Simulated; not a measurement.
C11H12Ru⁻, that is RuCp(cyclohexadienyl) with one electron more. Total charge -1; doublet. Geometry PBE-D4/def2-SVP; atoms count from 1.

```xyz
24

Ru   -0.0569   -0.2229   -0.1062
C    -1.1739   -1.9183   -1.0015
C    -0.6728   -2.2713    0.3150
C     0.7768   -2.3281    0.2459
C     1.1700   -1.9761   -1.0755
C    -0.0214   -1.6793   -1.8357
H    -2.2240   -1.9103   -1.3241
H    -1.2813   -2.5717    1.1800
H     1.4511   -2.6014    1.0687
H     2.2029   -1.8874   -1.4380
H    -0.0432   -1.4012   -2.8986
C     1.1805    1.8981    1.1679
C     0.1297    0.9260    1.6866
C    -1.2150    1.0861    1.1770
C    -1.4332    1.9373    0.0102
C    -0.2869    1.8187   -0.8865
C     1.0296    1.6417   -0.3256
H     2.1915    1.5912    1.5109
H     1.0268    2.9737    1.4815
H     0.2710    0.4277    2.6639
H    -2.0775    0.7156    1.7626
H    -2.4464    2.0094   -0.4196
H    -0.4049    2.0238   -1.9668
H     1.9077    1.7185   -0.9921
```

In the def2 sets Ru takes a core potential; there is no spin–orbit coupling. Single mean-field runs in def2-TZVP are fitted with def2-universal-jkfit. The highest occupied level of the relaxed charge -1 doublet lies above zero (up to 1.31 eV). By energy differences, losing it releases 0.97 eV (each at its own geometry, to the charge 0 singlet, at PBE0-D4/def2-TZVP). No other spin state of charge -1 was run.

(1) Estimate the Mulliken populations from the PBE0/def2-TZVP orbitals of the program.

(2) Where does the spin sit?

(3) And the Mayer bond orders between bonded heavy atoms (over 0.3)?

Answers

(1) 
```csv
atom,charge (e),spin (α − β),d electrons
Ru1,0.55,0.54,6.67
C2,-0.25,0.06,–
C3,-0.24,-0.02,–
C4,-0.21,0.02,–
C5,-0.19,0.06,–
C6,-0.23,-0.01,–
H7,0.08,0.00,–
H8,0.08,0.00,–
H9,0.08,0.00,–
H10,0.08,0.00,–
H11,0.08,0.00,–
C12,-0.03,0.01,–
C13,-0.18,-0.05,–
C14,-0.30,-0.01,–
C15,-0.12,0.49,–
C16,-0.30,-0.01,–
C17,-0.19,-0.04,–
H18,0.04,0.00,–
H19,-0.01,-0.01,–
H20,0.05,0.00,–
H21,0.05,0.01,–
H22,0.05,-0.04,–
H23,0.05,0.01,–
H24,0.05,0.00,–
```
Mulliken values and Mayer orders depend strongly on the basis.

(2) Summed by element: Ru 0.54, C 0.49, H -0.03, of 1 unpaired in all. Largest on single atoms: Ru1 0.54, C15 0.49, C2 0.06.

(3) Ru1–C2 0.40 (2.22 Å); Ru1–C3 0.40 (2.18 Å); Ru1–C4 0.31 (2.29 Å); Ru1–C6 0.34 (2.26 Å); Ru1–C13 0.60 (2.14 Å); Ru1–C14 0.60 (2.17 Å); Ru1–C16 0.56 (2.20 Å); Ru1–C17 0.58 (2.17 Å); C2–C3 1.23 (1.45 Å); C2–C6 1.26 (1.44 Å); C3–C4 1.21 (1.45 Å); C4–C5 1.36 (1.42 Å); C5–C6 1.24 (1.44 Å); C12–C13 1.07 (1.52 Å); C12–C17 1.07 (1.52 Å); C13–C14 1.24 (1.45 Å); C14–C15 1.24 (1.46 Å); C15–C16 1.24 (1.46 Å); C16–C17 1.28 (1.44 Å).
